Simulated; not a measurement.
Question: Species: Ds0.25-. Configuration: [Rn] 5f14 6d(up 4.5, down 4.5) 7s(up 0.75, down 0.5) (fractional occupations, a model configuration). Method: scalar-relativistic Kohn-Sham, PBE, spin-polarised, spherical densities, point nucleus; computed with a radial shooting solver on a logarithmic mesh with Libxc functionals. Some entries of the table are withheld. Estimate them.

| orbital | occ. | eigenvalue (eV) | r(max) (bohr) |
|---|---|---|---|
| 1s up | 1 | -184231.5 | 0.005465 |
| 1s down | 1 | -184231.5 | 0.005465 |
| 2s up | 1 | -37173.42 | 0.03530 |
| 2s down | 1 | -37173.42 | 0.03530 |
| 2p up | 3 | -28079.11 | 0.03265 |
| 2p down | 3 | -28079.11 | 0.03265 |
| 3s up | 1 | -9898.297 | 0.1021 |
| 3s down | 1 | -9898.295 | 0.1021 |
| 3p up | 3 | -7470.867 | 0.1106 |
| 3p down | 3 | -7470.865 | 0.1106 |
| 3d up | 5 | -5982.070 | 0.09152 |
| 3d down | 5 | -5982.069 | 0.09152 |
| 4s up | 1 | -2789.982 | 0.2265 |
| 4s down | 1 | -2789.980 | 0.2265 |
| 4p up | 3 | -2006.230 | 0.2531 |
| 4p down | 3 | -2006.228 | 0.2531 |
| 4d up | 5 | -1439.411 | 0.2558 |
| 4d down | 5 | -1439.408 | 0.2558 |
| 4f up | 7 | -905.0279 | 0.2160 |
| 4f down | 7 | -905.0252 | 0.2160 |
| 5s up | 1 | -703.4244 | 0.4529 |
| 5s down | 1 | -703.4213 | 0.4529 |
| 5p up | 3 | -445.0449 | 0.5187 |
| 5p down | 3 | -445.0411 | 0.5187 |
| 5d up | 5 | -240.8173 | 0.5715 |
| 5d down | 5 | -240.8116 | 0.5715 |
| 6s up | 1 | -117.4514 | 0.9070 |
| 6s down | 1 | -117.4449 | 0.9071 |
| 5f up | 7 | (1) | 0.6396 |
| 5f down | 7 | (2) | 0.6396 |
| 6p up | 3 | -50.6788 | 1.109 |
| 6p down | 3 | -50.6606 | 1.109 |
| 7s up | 0.75 | -6.3750 | 2.220 |
| 7s down | 0.5 | -6.2246 | 2.218 |
| 6d up | 4.5 | (3) | 1.496 |
| 6d down | 4.5 | (4) | 1.494 |

Answer: 
(1) 5f up eigenvalue (eV): -53.6682
(2) 5f down eigenvalue (eV): -53.6611
(3) 6d up eigenvalue (eV): -3.8155
(4) 6d down eigenvalue (eV): -3.7190

Time and hardware: the calculation behind this took 0.73 s on one thread (processor not recorded).
